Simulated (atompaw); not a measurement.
## Pseudopotential generation for Cu: PAW (atompaw), LDA (PW92), scalar-relativistic.

Input for atompaw 4.2.0.5:

```
Cu 29
LDA-PW scalarrelativistic loggrid 1500 logderivrange -2 5 176
4 4 3 0 0 0
4 0 1
4 1 0
0 0 0
c
c
c
v
c
c
v
v
3
3.00 3.00 2.80 2.20
y
1.15
n
y
0.65
n
y
2.45
n
y
0.15
n
custom rrkj gramschmidtortho besselshape
4 0.5 troulliermartins
3.00
1.55
3.00
3.00
1.60
1.60
3.00
PWSCFOUT
UPFDX 0.0125d0 UPFXMIN -7.d0 UPFZMESH 29.d0
END
```

Command:

```bash
atompaw < Cu.input > Cu.log
```

Resulting log (summary file):

```
[... start of the log left out ...]
 PAW parameters:
       lmax =            3
         rc =    3.0172157082819684
        irc =         1108
   rc_shape =    3.0172157082819684
    rc_vloc =    2.8219779622487420
    rc_core =    2.2142959144224030
   Vloc: Norm-conserving Troullier-Martins with l= 4;e=   5.0000E-01
   Projector type: RRKJ pseudization + Gram-Schmidt ortho.
   Bessel compensation charge shape zeroed at rc

 Number of basis functions     7
 No.   n  nodes  l      Energy         Cp coeff         Occ
  1    4    3    0   -0.3570883E+00  0.1000000E+01  0.1000000E+01
  2  999    4    0    0.1150000E+01 -0.8294662E+00  0.0000000E+00
  3    4    2    1   -0.5747940E-01  0.1000000E+01  0.0000000E+00
  4  999    3    1    0.6500000E+00  0.2414789E-01  0.0000000E+00
  5    3    0    2   -0.3913467E+00  0.1000000E+01  0.1000000E+02
  6  999    1    2    0.2450000E+01  0.9684853E+00  0.0000000E+00
  7  999    0    3    0.1500000E+00  0.1000000E+01  0.0000000E+00

 Eigenvalues of overlap operator (in the basis of projectors):
    1       -4.49466199E+02
    2        9.12100541E-02
    3        3.61039811E-01
    4        1.33166861E+00
    5        5.09649387E+00
    6        7.59572813E+00
    7        4.74493268E+01

The overlap operator has at least one negative eigenvalue!
It might be not positive definite...
Program is stopping.
This probably means that your projectors are too similar
or that your PAW basis is incomplete.
Advice: try to change your input parameters (f.i. : reference energies).
```

The run stopped because the overlap operator built from these waves and projectors is not positive definite.

The run took about 8.8 s on one core of a shared server CPU.
